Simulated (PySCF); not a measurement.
**Frontier orbitals and the lowest excitations**

C₅H₇F₂NOSi.
Atom-mapped SMILES: `[N:1]#[C:2][Si@@H:3]1[CH2:4][C@@H:5]([F:6])[O:7][CH2:8][C@H:9]1[F:10]` (hydrogens: H11 on Si3; H12, H13 on C4; H14 on C5; H15, H16 on C8; H17 on C9)

Computed with TDDFT B3LYP/def2-SVPD, vertical, gas phase, core orbitals frozen in the response (PySCF). Isolated species at its PBE0-D3(BJ)/def2-SVP geometry (one conformer only).

Frontier orbitals with the atoms that hold most of them (Löwdin shares over 4%, at most four atoms; ? is withheld):

| orbital | ε (eV) | atoms |
| --- | --- | --- |
| LUMO+2 | -0.14 | C5 12%, C4 11%, O7 9%, Si3 9% |
| LUMO+1 | -0.85 | N1 31%, C2 29%, Si3 20%, H11 7% |
| LUMO | ? | ? |
| HOMO | -8.39 | O7 32%, C9 16%, F10 11%, C8 10% |
| HOMO-1 | -8.79 | ? |
| HOMO-2 | -9.52 | N1 17%, C2 14%, O7 12%, C4 10% |
| HOMO-3 | -9.84 | N1 26%, C2 20%, O7 18%, Si3 6% |

Task: Which atoms hold the LUMO, and with what shares?

Result: N1 (bonded to C) 27%; C2 (bonded to N and Si) 27%; Si3 (bonded to 3 C and H) 22%; C9 (bonded to C, F, Si and H) 6%. By element: carbon 33% or more, nitrogen 27%, silicon 22%.

Task: Which atoms hold the HOMO-1, and with what shares?

Result: C9 (bonded to C, F, Si and H) 16%; O7 (bonded to 2 C) 15%; F10 (bonded to C) 12%; Si3 (bonded to 3 C and H) 11%.

Task: What is the LUMO energy, and the HOMO–LUMO gap?

Result: ε(LUMO) = -1.17 eV; the gap is 7.23 eV (0.2656 hartree).

Task: How does S1 compare with the orbital gap of 7.23 eV?

Result: S1 is at 6.36 eV (f = 0.014), 0.87 eV below the gap, made of HOMO→LUMO (92%). Without the coupling terms of the response equations the lowest excitation would equal the gap.

Task: One configuration dominates each of S1 and S2. Which, and how do the shares of the two leading atoms of either orbital change from the occupied to the empty one?

Result: 
- S1 (6.36 eV, f 0.014), HOMO→LUMO (92%): O7 32% → at most 7%, C9 16% → 6%, N1 at most 10% → 27%, C2 at most 10% → 27%
- S2 (6.65 eV, f 0.0071), HOMO→LUMO+1 (70%): O7 32% → at most 8%, C9 16% → at most 8%, N1 at most 10% → 31%, C2 at most 10% → 29%

Löwdin shares depend on the basis, the more so with diffuse functions.

Cost: the TDDFT B3LYP/def2-SVPD run behind this (17 atoms in its input) needed 4.6 min (wall time) on one thread of Intel Xeon 6975P-C, with a peak memory of 1.2 GiB. The host was shared with other jobs, which can slow a run.
